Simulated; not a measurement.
A set of 12 reactions (redistribution), with CCSD(T)/CBS values in kJ/mol:

| reaction | ΔE |
| --- | --- |
| `C[N](C)[AlH][NH2]` + `[SiH3]CS` → `C[N](C)[AlH][SH]` + `NC[SiH3]` | 11.0 |
| `N[Si](N)(F)Cl` + `C[SiH2]N` → `N[SiH](F)Cl` + `C[SiH](N)N` | 10.8 |
| `[SiH3]O[Si](Cl)(Cl)Cl` + `[NH2][AlH][CH2][SiH3]` → `[SiH3]O[SiH](Cl)Cl` + `[NH2][Al]([Cl])[CH2][SiH3]` | -79.3 |
| `[CH3][Zn][TeH]` + `NPS[SiH3]` → `[CH3][Zn][S][SiH3]` + `NP[TeH]` | 8.5 |
| `[NH2][Al]([OH])[F]` + `[SiH3][SiH2][SeH]` → `[OH][Al]([F])[SiH3]` + `N[SiH2][SeH]` | 24.9 |
| `C=C[SiH2][SiH3]` + `O[Si]O[SiH3]` → `C=C[SiH2][SiH2]O` + `[SiH]O[SiH3]` | 92.4 |
| `[SiH3]C[SiH2]C=S` + `[GeH3][Br]` → `[SiH3]C[SiH2]Br` + `S=[CH][GeH3]` | -6.4 |
| `C[O][Cd][Cl]` + `[CH3][Ge]([NH2])([OH])[Cl]` → `C[O][Cd][OH]` + `[CH3][Ge]([NH2])([Cl])[Cl]` | 88.7 |
| `C=C[SiH2][SiH3]` + `CBCN` → `C=C[SiH2]CN` + `CB[SiH3]` | 40.8 |
| `N[SiH2]N[SiH](N)Cl` + `[AlH2][CH2]Cl` → `N[SiH](Cl)Cl` + `N[SiH2]N[CH2][AlH2]` | 9.0 |
| `C[N](C)[AlH2]` + `C[SiH2]O[SiH2]F` → `C[N](C)[AlH][F]` + `C[SiH2]O[SiH3]` | -32.8 |
| `PO[AsH2]` + `CSB(F)F` → `CS[AsH2]` + `FB(F)OP` | -103.9 |

Isolated molecules relaxed with PBE0-D4/def2-TZVP; ΔE leaves out vibrations. CBS: MP2 limit from def2 TZ/QZ plus the TZ coupled-cluster correction, frozen cores. This one scheme is used for every species. DFT in def2-TZVPP. B3LYP here is the variant with VWN-RPA as its local correlation; programs differ in this. Elements past krypton have def2 core potentials. For As, Br, Cd, Ge, Se, Te outer-core shells are correlated without core-valence functions, which leaves a few kJ/mol of doubt a bond. Scalar relativity is left out up to krypton. Each species was taken in one conformer, which may not be the lowest.

Problem. Give the mean, mean absolute and largest difference (level minus CCSD(T)/CBS, kJ/mol) for: PBE0-D4, B3LYP-D4, ωB97X-V, B2PLYP, r2SCAN, PBE0, SCS-MP2/def2-TZVPP, CCSD(T)/def2-TZVPP, HF/def2-QZVPP, MP2/def2-QZVPP, SCS-MP2/def2-QZVPP, HF/CBS(def2), MP2/CBS(def2), CCSD/CBS(def2). (An estimate is asked.)

Solution. Computed: 
```json
{"level": "PBE0-D4", "mean": "0.4", "mean absolute": "3.5", "largest": "7.3"}
{"level": "B3LYP-D4", "mean": "0.6", "mean absolute": "2.0", "largest": "9.5"}
{"level": "ωB97X-V", "mean": "0.9", "mean absolute": "2.7", "largest": "6.2"}
{"level": "B2PLYP", "mean": "-0.5", "mean absolute": "1.8", "largest": "-3.5"}
{"level": "r2SCAN", "mean": "0.4", "mean absolute": "2.8", "largest": "8.0"}
{"level": "PBE0", "mean": "-0.5", "mean absolute": "3.4", "largest": "-9.1"}
{"level": "SCS-MP2/def2-TZVPP", "mean": "-0.4", "mean absolute": "1.5", "largest": "-4.0"}
{"level": "CCSD(T)/def2-TZVPP", "mean": "-0.3", "mean absolute": "1.2", "largest": "2.9"}
{"level": "HF/def2-QZVPP", "mean": "0.3", "mean absolute": "7.3", "largest": "26.0"}
{"level": "MP2/def2-QZVPP", "mean": "0.0", "mean absolute": "1.8", "largest": "-5.5"}
{"level": "SCS-MP2/def2-QZVPP", "mean": "-0.3", "mean absolute": "1.4", "largest": "3.2"}
{"level": "HF/CBS(def2)", "mean": "0.4", "mean absolute": "7.2", "largest": "25.8"}
{"level": "MP2/CBS(def2)", "mean": "0.1", "mean absolute": "1.9", "largest": "-4.2"}
{"level": "CCSD/CBS(def2)", "mean": "-0.2", "mean absolute": "1.3", "largest": "4.1"}
```

The largest T1 diagnostic in the set is 0.017, for `C[O][Cd][OH]` (customary mark 0.02).

CCSD(T)/CBS is a level of theory with its own doubt, and the functionals carry their triple-zeta basis error, so these figures describe this set and don't rank the functionals.

Wall-clock times of runs on species here (5 to 14 atoms): PBE0-D4/def2-TZVPP single point (47 runs), 0.85 to 16 s each on 2 to 4 threads, plus one NVIDIA H100 GPU for 3 of the runs; B3LYP-D4/def2-TZVPP single point (47 runs), 1.1 to 11 s each on 2 to 4 threads, plus one NVIDIA H100 GPU for 3 of the runs; CCSD(T)/def2-QZVPP single point (3 runs), 14 to 23 s each on one NVIDIA H100 GPU, with 2 threads; MP2/def2-QZVPP single point (42 runs), 3.2 to 72 s each on 2 to 4 threads, plus one NVIDIA H100 GPU for 4 of the runs; CCSD(T)/def2-TZVPP single point (45 runs), 2.3 s to 8.6 min each on 2 to 4 threads, plus one NVIDIA H100 GPU for 9 of the runs; PBE0-D4/def2-TZVP vibrational analysis (39 runs), 21 s to 6.5 min each on 2 to 4 threads, plus one NVIDIA H100 GPU for one of the runs. They ran on various AMD EPYC, Arm Neoverse and Intel Xeon processors (where recorded). Some hosts and some GPUs were shared with other jobs. The program was a development build.
